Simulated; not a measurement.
U LXII, 31 electrons, occupied as [Ar] 3d10 4s2 4p1. All-electron calculation, Dirac Kohn-Sham, exchange-only PBE, spin-unpolarised, spherical densities, finite nucleus; open shells fill j = l - 1/2 first; Fermi nuclear charge, rms radius 5.8571 fm. Program: a radial shooting solver on a logarithmic mesh with Libxc functionals.

Unscreened Slater integrals over Kohn-Sham orbitals (eV). Large and small components are both included. Empty in this configuration: 4p3/2.

F0(4p1/2,4p1/2): 87.103
F0(4p1/2,4s1/2): 86.105
G1(4p1/2,4s1/2): 56.513
F0(4p1/2,3d5/2): 108.33
G3(4p1/2,3d5/2): 11.138
F0(4p1/2,3d3/2): 109.23
G1(4p1/2,3d3/2): 10.924
F0(4p1/2,4p3/2): 83.305
G2(4p1/2,4p3/2): 40.415
F0(4s1/2,4s1/2): 85.240
F0(4s1/2,3d5/2): 106.07
G2(4s1/2,3d5/2): 10.548
F0(4s1/2,3d3/2): 106.87
G2(4s1/2,3d3/2): 10.335
F0(4s1/2,4p3/2): 82.513
G1(4s1/2,4p3/2): 54.025
F0(3d5/2,3d5/2): 180.77
F2(3d5/2,3d5/2): 93.104
F4(3d5/2,3d5/2): 60.142
F0(3d5/2,3d3/2): 184.10
F2(3d5/2,3d3/2): 94.090
G2(3d5/2,3d3/2): 91.242
G4(3d5/2,3d3/2): 58.895
F0(3d5/2,4p3/2): 101.41
F2(3d5/2,4p3/2): 30.068
G1(3d5/2,4p3/2): 9.5739
G3(3d5/2,4p3/2): 9.8059
F0(3d3/2,3d3/2): 187.72
F2(3d3/2,3d3/2): 95.398
F0(3d3/2,4p3/2): 102.19
F2(3d3/2,4p3/2): 29.380
G1(3d3/2,4p3/2): 9.5460
G3(3d3/2,4p3/2): 9.5680
F0(4p3/2,4p3/2): 80.164
F2(4p3/2,4p3/2): 41.139

Timing: the calculation behind this took 0.09 s (wall time) on one thread (processor not recorded).
